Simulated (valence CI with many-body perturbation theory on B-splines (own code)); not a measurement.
Level structure of Ds⁴⁶⁺

Level of theory: valence CI with perturbative core correlation (CI+MBPT): four valence electrons over a frozen Dirac-Fock core [Kr] 4d10 4f14, a basis of 11 s, 11 p, 9 d, 7 f, 5 g, 2 h, 1 i functions for each j, with the one-electron correlation potential Σ1 (screened to all orders), the two-electron term Σ2, the three-electron term Σ3, Breit, model QED; selected single and double excitations, second order for the rest (own B-spline code, finite nucleus).

No measured spectrum was set against this ion. As an estimate, large intervals hold to a few tenths of a per cent, small ones and those within an open d or f shell to about a per cent. The list stops below the first excitations out of the core. The start configuration was taken from a lighter ion of the sequence.

Levels 1 to 5 of 5, with energies above the lowest level, (5s^2 5p1/2^2) J=0. "Leading %" is the weight of the configuration and term that name the level; weights of strongly mixed levels are sums over their largest components and can fall short. In the jj column 3d3/2^4 stands for four electrons in 3d with j = 3/2. Lifetimes count E1, E2, E3, M1 and M2 decay at the calculated energies, and are blank where another channel may lead or the interval is too uncertain; long ones can be off by a factor of two.

```json
{"No.": "1", "Configuration": "5s²5p²", "Term": "³P", "J": "0", "E (eV)": "0.00", "Leading %": "68", "Lifetime": "", "g": "", "Leading jj": "5s^2 5p1/2^2 (100 %)"}
{"No.": "2", "Configuration": "5s²5p²", "Term": "³P", "J": "1", "E (eV)": "235.18", "Leading %": "100", "Lifetime": "14.0 ns", "g": "1.497", "Leading jj": "5s^2 5p1/2 5p3/2 (100 %)"}
{"No.": "3", "Configuration": "5s²5p²", "Term": "¹D", "J": "2", "E (eV)": "238.57", "Leading %": "66", "Lifetime": "41.0 ns", "g": "1.166", "Leading jj": "5s^2 5p1/2 5p3/2 (100 %)"}
{"No.": "4", "Configuration": "5s5p³", "Term": "³P°", "J": "2", "E (eV)": "342.74", "Leading %": "48", "Lifetime": "21.2 ps", "g": "1.517", "Leading jj": "5s 5p1/2^2 5p3/2 (99 %)"}
{"No.": "5", "Configuration": "5s5p³", "Term": "³D°", "J": "1", "E (eV)": "354.21", "Leading %": "30", "Lifetime": "407 fs", "g": "1.129", "Leading jj": "5s 5p1/2^2 5p3/2 (97 %)"}
```

The ionisation energy to 5s²5p ²P°1/2 of the next ion comes out as 2129.2 eV. All 5 levels together are meant to be complete up to 361.97 eV.

Cost: the run behind this took 2.2 min of wall time on one thread of Intel Xeon Platinum 8259CL (Skylake/Cascade Lake). The host was shared, so the time is rough.
